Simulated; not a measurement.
Reaction (redistribution): `C[N](C)[Cd][SH]` + `C[Si]F` → `[F][Cd][SH]` + `C[Si]N(C)C`

Computed with an electronic-structure code on PBE0-D4/def2-TZVP structures; ΔE is electronic, products minus reactants. CBS: MP2 limit from def2 TZ/QZ plus the TZ coupled-cluster correction, frozen cores. This one scheme is used for every species. Functionals use def2-TZVPP. B3LYP here is the variant with VWN-RPA as its local correlation; programs differ in this. def2 core potentials past Kr. For Cd outer-core shells are correlated without core-valence functions, which leaves a few kJ/mol of doubt a bond. One conformer a species, not always the lowest.

| level | ΔE (kJ/mol) |
| --- | --- |
| r2SCAN-D4 | -21.5 |
| PBE | -18.5 |
| r2SCAN | -20.6 |
| B3LYP | -12.1 |
| SCS-MP2/def2-TZVPP | -7.6 |
| MP2/def2-QZVPP | -10.3 |
| SCS-MP2/def2-QZVPP | -12.0 |
| HF/CBS(def2) | -16.2 |

Q: What does CCSD(T)/CBS give? (An estimate is asked.)

A: Computed: -17.0 kJ/mol. The listed levels differ from it by -4.5, -1.5, -3.6, 4.9, 9.4, 6.7, 5.0, 0.8 kJ/mol.

Largest T1 diagnostic among the species: 0.016.

In def2-TZVPP, CCSD(T) changes the Hartree–Fock value by +4.4 kJ/mol (the triples alone add −0.9 kJ/mol) and MP2 changes it by +8.6 kJ/mol. The D4 term adds −5.5 kJ/mol with B3LYP and −3.0 kJ/mol with PBE0; it sums over pairs of atoms, weighted by their polarisabilities, and B3LYP, whose exchange is more repulsive, gets the larger term.

CCSD(T)/CBS has its own doubt, a few kJ/mol and more with outer-core shells, so smaller differences from it don't rank the levels.

Wall times of runs on species here (4 to 14 atoms): PBE0-D4/def2-TZVPP single point (4 runs), 1 to 3.4 s each on 2 to 4 threads, plus one NVIDIA H100 GPU for one of the runs; CCSD(T)/def2-QZVPP single point, 2 min on 4 threads. They ran on various AMD EPYC and Arm Neoverse processors. The hosts and some GPUs were shared, so the times are rough. The program was a development build.
